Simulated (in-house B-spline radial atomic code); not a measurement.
Whole-atom quantities along the 23-electron series, configuration [Ar] 3d5. Breit and QED terms are first order and not part of the total energy; the density at the nucleus is averaged over the nuclear charge. Computed with a radial B-spline atomic code at the basis-set limit: Dirac-Hartree-Fock, average of the configuration, finite nuclei.

For ions that NIST doesn't list, the configuration is carried over from the isoelectronic series.

```csv
ion,Z,E/Z² (Eh),Σ<r²> (bohr²),n(0)/Z³ (bohr⁻³),Lamb diamagnetic shielding (ppm),repulsion over attraction,Breit energy (eV),vacuum polarisation (eV),Dirac less non-relativistic energy (Eh)
Bh84+,107,-2.8996,0.21079,15.22,13924.3,0.036973,1514.01,-560.48,-4796.98
Hs85+,108,-2.914,0.2055,16.166,14206.5,0.036424,1568.44,-598.55,-5030.55
Mt86+,109,?,?,?,?,?,?,?,?
Ds87+,110,?,?,?,?,?,?,?,?
Rg88+,111,?,?,?,?,?,?,?,?
Cn89+,112,-2.9751,0.18589,20.324,15426,0.034268,1805.25,-778.91,-6072.97
Fl91+,114,-3.008,0.17691,22.944,16102.4,0.033204,1936.71,-890.95,-6669.14
Mc92+,115,-3.0252,0.17262,24.465,16460.6,0.032674,2006.18,-953.94,-6988.76
Lv93+,116,-3.0428,0.16844,26.026,16831.4,0.032147,2078.15,-1021.26,-7322.54
Ts94+,117,-3.061,0.16438,27.763,17217.9,0.031621,2152.95,-1094.29,-7672.59
Og95+,118,-3.0796,0.16043,29.638,17620.1,0.031096,2230.67,-1173.13,-8039.25
```

Q: Fill in the row of Mt86+.

A: E/Z² (Eh): -2.9287; Σ<r²> (bohr²): 0.20038; n(0)/Z³ (bohr⁻³): 17.038; Lamb diamagnetic shielding (ppm): 14495.6; repulsion over attraction: 0.035882; Breit energy (eV): 1624.57; vacuum polarisation (eV): -638.6; Dirac less non-relativistic energy (Eh): -5273.45.

Q: Fill in the row of Ds87+.

A: E/Z² (Eh): -2.9438; Σ<r²> (bohr²): 0.1954; n(0)/Z³ (bohr⁻³): 18.018; Lamb diamagnetic shielding (ppm): 14794.8; repulsion over attraction: 0.035342; Breit energy (eV): 1682.69; vacuum polarisation (eV): -681.83; Dirac less non-relativistic energy (Eh): -5527.77.

Q: Fill in the row of Rg88+.

A: E/Z² (Eh): -2.9593; Σ<r²> (bohr²): 0.19057; n(0)/Z³ (bohr⁻³): 19.157; Lamb diamagnetic shielding (ppm): 15105.5; repulsion over attraction: 0.034803; Breit energy (eV): 1742.94; vacuum polarisation (eV): -728.79; Dirac less non-relativistic energy (Eh): -5794.52.

Q: With what power of Z does the column «Dirac less non-relativistic energy (Eh)» change over this range?

A: A fit of the logarithm of its size against log Z from Z = 107 to 118 has slope 5.28. An unscreened hydrogenic electron would give 4 at low Z; screening makes the apparent power larger near the neutral end, and relativity raises it again at high Z.

Run times: 22 timed runs behind this needed 0.03 to 0.89 s of wall time each (median 0.21 s), on one thread (processor not recorded).
